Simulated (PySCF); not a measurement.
C₃H₁₀Si₃, SMILES C[SiH2][SiH2]C#C[SiH3].

The structure is a stationary point at PBE0-D3(BJ)/def2-SVP. The structure was generated by enumeration, and PubChem lists no compound with its InChIKey, so it may never have been made. The values are those of a single conformer.

Two levels are set side by side: PBE/def2-TZVP (PySCF) and B3LYP/def2-TZVP (PySCF). Same geometry, gas phase. Differences are taken from unrounded values.

| quantity | B3LYP |
|---|---|
| orbital gap (eV) | 6.50 |
| highest occupied level (eV) | -7.42 |
| lowest empty level (eV) | -0.91 |
| dipole moment (D) | 0.93 |

What does PBE give, and how far is it from B3LYP? (Estimate from the structure and the level; the computed values follow.)


| quantity | PBE | PBE minus B3LYP |
|---|---|---|
| orbital gap (eV) | 4.91 | -1.59 |
| highest occupied level (eV) | -6.53 | 0.88 |
| lowest empty level (eV) | -1.63 | -0.71 |
| dipole moment (D) | 1.00 | 0.07 |

PBE's occupied levels lie high since its potential decays too fast outside the molecule; exact exchange lowers them and widens the gap. Differences between two approximate levels are no errors against the true value.

Rough cost on one machine, each run with all the roots and properties that it gave: B3LYP against PBE within a factor of 2.
